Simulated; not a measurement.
Two isomers of CH7AlClNSi: A = `[NH2][Al]([Cl])[CH2][SiH3]`, B = `[AlH2][NH][SiH2]CCl`.

Program: an electronic-structure code. Geometries: PBE0-D4/def2-TZVP. ΔE: electronic, gas phase. CCSD(T)/CBS adds triple-zeta CCSD(T) − MP2 to the extrapolated MP2 energy (def2 sets, frozen cores). Functionals use def2-TZVPP. B3LYP here is the variant with VWN-RPA as its local correlation; programs differ in this. One conformer a species, not always the lowest. Close contacts that the SMILES don't draw, and that count in the energies: Cl···Al 2.61 Å in `[AlH2][NH][SiH2]CCl`.

Which is lower in electronic energy at CCSD(T)/CBS, and by how much? (Best estimate.)

The calculation gave: A, by 45.3 kcal/mol.

Give E(B) − E(A) in kcal/mol with B3LYP, PBE0-D4, MP2/def2-TZVPP, PBE-D4, HF/def2-TZVPP, CCSD/def2-TZVPP, CCSD(T)/def2-TZVPP. (An estimate is asked.)

The program gave: B3LYP 46.7, PBE0-D4 44.7, MP2/def2-TZVPP 46.4, PBE-D4 43.6, HF/def2-TZVPP 47.7, CCSD/def2-TZVPP 46.1, CCSD(T)/def2-TZVPP 45.2. None reverses the order clearly.

Largest T1 diagnostic: 0.011.

The D4 term adds −2.3 kcal/mol with B3LYP and −1.1 kcal/mol with PBE0; it sums over pairs of atoms, weighted by their polarisabilities, and B3LYP, whose exchange is more repulsive, gets the larger term. From PBE to PBE0 (25 % exact exchange), in def2-TZVPP and without D4, E(B) − E(A) moves by +0.8 kcal/mol.

Wall-clock times of runs on species here (12 atoms): PBE-D4/def2-TZVPP single point (2 runs), 2.2 to 3.6 s each; PBE0-D4/def2-TZVPP single point (2 runs), 3.1 to 4.8 s each; PBE0-D4/def2-TZVP vibrational analysis, 2.5 min; CCSD(T)/def2-TZVPP single point (2 runs), 1.8 to 4.2 min each. They ran on 4 threads of Arm Neoverse V1 or Intel Xeon Platinum 8488C. The hosts were shared with other jobs. The program was a development build.
